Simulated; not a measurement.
Gas-phase electronic energies from the program, PBE0-D4/def2-TZVP geometries. CBS: MP2 limit from def2 TZ/QZ plus the TZ coupled-cluster correction, frozen cores. Functionals use def2-TZVPP. One conformer a species, not always the lowest.

Reaction (ligand exchange at a B–O bond): `[SiH3]OB(Cl)Cl` + CH₃NH₂ → `CNB(Cl)Cl` + silanol

Is it downhill or uphill in electronic energy at CCSD(T)/CBS, and by how much? (Estimate.)

The calculation gave: Downhill: ΔE = -0.04 eV.

What do these levels give: revPBE, BLYP, CAM-B3LYP, HF/def2-SVP, CCSD/def2-TZVPP, CCSD/CBS(def2)? (Best estimate.)

The calculation gave: revPBE -0.05, BLYP -0.02, CAM-B3LYP -0.02, HF/def2-SVP 0.12, CCSD/def2-TZVPP -0.01, CCSD/CBS(def2) -0.02 eV.

Largest T1 diagnostic among the species: 0.012.

In def2-TZVPP, CCSD(T) changes the Hartree–Fock value by −0.11 eV (the triples alone add −0.01 eV) and MP2 changes it by −0.15 eV. Leaving LDA and LC-ωPBE aside and taking each functional with its dispersion term where it has one, the values, not all of them listed here, spread over 0.09 eV, from PBE-D4 to BHLYP-D4. LDA lies −0.07 eV from PBE without D4. At CCSD(T), def2-SVP lies +0.08 eV from the extrapolated value and def2-TZVPP +0.02 eV.

Wall-clock times of runs on species here (6 to 9 atoms): CCSD(T)/def2-SVP single point (4 runs), 0.4 to 3 s each; PBE0-D4/def2-TZVP vibrational analysis (4 runs), 22 s to 1.7 min each. They ran on 2 to 4 threads of Arm Neoverse V2 (where recorded). Some hosts were shared with other jobs. The program was a development build.
